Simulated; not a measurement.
Mg II, 11 electrons, occupied as [He] 2s2 2p5.75 3s1 4s0.25 (fractional occupations, a model configuration).

All-electron calculation, scalar-relativistic Kohn-Sham, Wu-Cohen GGA, spin-unpolarised, spherical densities, point nucleus. Program: a radial shooting solver on a logarithmic mesh with Libxc functionals.

Energy parts (hartree):
| part | energy |
|---|---|
| total | -199.29026 |
| kinetic | 199.54484 |
| electron-nucleus | -473.07903 |
| Hartree | 89.99192 |
| exchange-correlation | -15.74800 |

Orbitals (lengths in bohr, moments of r in powers of bohr; <r^-3> diverges for s and p1/2):
| orbital | occ. | eigenvalue (hartree) | <1/r> | <r^-3> | <r^4> |
|---|---|---|---|---|---|
| 1s | 2 | -46.84335 | 11.62 | - | 0.001378 |
| 2s | 2 | -3.45464 | 2.116 | - | 0.6269 |
| 2p | 5.75 | -2.24315 | 1.983 | 26.33 | 0.7949 |
| 3s | 1 | -0.47223 | 0.5025 | - | 109.2 |
| 3p | 0 | -0.30020 | 0.4042 | 1.408 | 269.7 |
| 3d | 0 | -0.12857 | 0.2205 | 0.02492 | 2291 |
| 4s | 0.25 | -0.14955 | 0.1908 | - | 4149 |

The highest occupied level is 4s at -4.070 eV. The configuration is held as typed, so some empty levels lie below it. Summed over all electrons, <r^2> = 26.19 bohr^2, which gives a Langevin (diamagnetic) susceptibility term of -20.7 x 10^-6 cm^3/mol. The density falls to 0.001 e/bohr^3 at r = 3.74 bohr.

Run time: the calculation behind this took 0.09 s (wall time) on one thread of Arm Neoverse V2. The host was shared with other jobs, which can slow a run.
